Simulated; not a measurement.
`C[Se][Ga]([F])[F]`. The species carries charge 0 and has multiplicity 1.

Cartesian coordinates in Å:
```
C -0.4584 -0.7456 -1.1610
Se -1.2219 -0.4895 0.6315
Ga 0.4314 0.8517 1.4512
F 1.8226 1.2677 0.4809
F 0.4521 1.5376 3.0500
H 0.5572 -1.1245 -1.0937
H -1.0981 -1.4838 -1.6410
H -0.4849 0.1865 -1.7180
```

**Question.** What are the harmonic wavenumbers in cm⁻¹ at PBE0-D4/def2-TZVP (finite differences of forces, unscaled)? (Best estimate.)

**Answer.** Computed: 16, 73, 86, 165, 169, 189, 310, 599, 679, 710, 923, 937, 1315, 1461, 1466, 3092, 3192, 3206.

**Question.** Is this a minimum?

**Answer.** Yes, all 18 modes are real.

**Question.** Give the ideal-gas thermochemistry at 298.15 K and 1 bar (rigid rotor, harmonic oscillator; point group C1, symmetry number 1).

**Answer.** Zero-point energy 111.2 kJ/mol; H(298) − E = 134.7 kJ/mol; entropy 398.4 J/(mol·K), of which translation 175.0, rotation 119.5, vibration 103.9; G(298) − E = 15.9 kJ/mol. Modes under 100 cm⁻¹ are hindered rotations or soft bends, so the harmonic entropy is rough.

**Question.** And at 400, 500, 600, 800 and 1000 K?

**Answer.** 
```tsv
T (K)	H − E (kJ/mol)	S (J/mol/K)	G − E (kJ/mol)
400	146.0	431.0	-26.4
500	158.2	458.1	-70.9
600	171.1	481.7	-117.9
800	198.9	521.6	-218.4
1000	228.6	554.7	-326.1
```

Wall times of runs on this molecule (8 atoms): PBE0-D4/def2-TZVP relaxation, 43 s; PBE0-D4/def2-TZVP vibrational analysis, 3 min. They ran on 4 threads of Arm Neoverse V1. The hosts were shared, and the program was a development build.
